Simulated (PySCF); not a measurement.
Input for PySCF:
```python
from pyscf import gto, scf, mp

mol = gto.Mole()
mol.atom = '''
    N    -0.00000000   -0.00000000   -0.98877074
    P     0.00000000    0.00000000    0.46142634
'''
mol.basis = 'aug-cc-pvdz'
mol.charge = 1
mol.spin = 1
mol.verbose = 3
mol.build()

mf = scf.UHF(mol)
mf.kernel()

pt = mp.MP2(mf, frozen=6)
pt.kernel()
print('E(MP2) = %.10f' % pt.e_tot)
```

### Question
What does this run give for the nuclear repulsion energy, total energy, SCF-reference HOMO energy, SCF-reference Mulliken (on the basis functions themselves) charges in atom order, MP2 correlation energy?

### Answer

```yaml
nuclear_repulsion_energy: 38.3145 Eh
total_energy: -394.9731 Eh
SCF-reference HOMO energy: -20.47 eV
SCF-reference Mulliken (on the basis functions themselves) charges in atom order: N1 -0.05, P2 1.05
MP2 correlation energy: -0.2033 Eh
```

These values belong to the state on which the SCF converged, which isn't shown to be the lowest. Its UHF solution is heavily spin-contaminated (⟨S²⟩ = 1.32, against 0.75 for a pure doublet), so the MP2 energy built on it isn't that of a clean doublet.
